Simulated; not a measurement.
The program was given this input:
Input:
```yaml
crystal:
  periodic: [false, false, false]
  atoms:
    - {symbol: O, position_ang: [-1.07370959, -0.42926071, -0.00428227]}
    - {symbol: C, position_ang: [-0.04616944, 0.18751753, 0.00141223]}
    - {symbol: O, position_ang: [1.15027992, 0.11826974, 0.00194013]}
    - {symbol: H, position_ang: [-0.33554598, 1.36282262, 0.01026371]}
basis:
  gaussian:
    orbitals: 6-311G__.json
magnetization: {spin_polarized: true, initial_magnetization: 1}
correlation: {method: ccsd_t, electrons: outside_noble_gas}
accuracy: high
```
The basis file holds 6-311G** in the JSON format of the Basis Set Exchange. The molecule is the formyloxyl radical, HCOO, a doublet. The correlated steps, MP2 included, start not from the lowest unrestricted Hartree–Fock solution but from a higher one, a saddle point, from which CCSD gives the lower total energy.

Question: Give the MP2 correlation energy at the level CCSD(T)/6-311G**.

Answer: -0.5320 Eh

Question: Predict the coupled-cluster correlation energy (without the perturbative part) from CCSD(T)/6-311G**.

Answer: -0.5304 Eh

Question: Predict the T1 diagnostic from CCSD(T)/6-311G**.

Answer: 0.024

Question: Estimate the total energy that CCSD(T)/6-311G** returns for this input.

Answer: -188.6894 Eh

Question: Give the number of basis functions at the level CCSD(T)/6-311G**.

Answer: 60
